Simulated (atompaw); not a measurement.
Building the PAW (atompaw) potential for zinc (PBEsol, scalar-relativistic).

The input file (atompaw 4.2.0.5):

```
Zn 30
GGA-PBESOL scalarrelativistic loggrid 1500 logderivrange -3 5 201
4 4 3 0 0 0
4 0 1.75
4 1 0.25
0 0 0
c
c
c
v
c
c
v
v
2
1.60 1.35 1.35 0.90
y
0.05
n
y
0.4
n
y
3.25
n
custom rrkj vanderbiltortho besselshape
3 -0.5 troulliermartins
1.60
1.60
1.60
0.85
1.60
1.60
PWSCFOUT
UPFDX 0.0125d0 UPFXMIN -7.d0 UPFZMESH 30.d0
END
```

Command:

```bash
atompaw < Zn.input > Zn.log
```

Output (summary file):

```
[... start of the log left out ...]
   Valence                  :     -240.83660222561875

 PAW parameters:
       lmax =            2
         rc =    1.6092438276243568
        irc =         1034
   rc_shape =    1.3608224614126316
    rc_vloc =    1.3608224614126316
    rc_core =   0.90236025091809735
   Vloc: Norm-conserving Troullier-Martins with l= 3;e=  -5.0000E-01
   Projector type: RRKJ pseudization + Vanderbilt ortho.
   Bessel compensation charge shape zeroed at   1.3608E+00

 Number of basis functions     6
 No.   n  nodes  l      Energy         Cp coeff         Occ
  1    4    3    0   -0.4703965E+00  0.2171357E+04  0.1750000E+01
  2  999    4    0    0.5000000E-01  0.6466240E+03  0.0000000E+00
  3    4    2    1   -0.1009339E+00  0.1589707E+02  0.2500000E+00
  4  999    3    1    0.4000000E+00 -0.1884575E+01  0.0000000E+00
  5    3    0    2   -0.7916854E+00  0.4670793E+01  0.1000000E+02
  6  999    1    2    0.3250000E+01 -0.6838875E+01  0.0000000E+00

 Eigenvalues of overlap operator (in the basis of projectors):
    1       -1.00938937E+01
    2        2.37796847E+00
    3        2.65659918E+00
    4        1.93097448E+02
    5        1.49775722E+04
    6        5.64357027E+04

The overlap operator has at least one negative eigenvalue!
It might be not positive definite...
Program is stopping.
This probably means that your projectors are too similar
or that your PAW basis is incomplete.
Advice: try to change your input parameters (f.i. : reference energies).
```

The run stopped because the overlap operator built from these waves and projectors is not positive definite.

The run took about 15 s on one core of a shared server CPU.
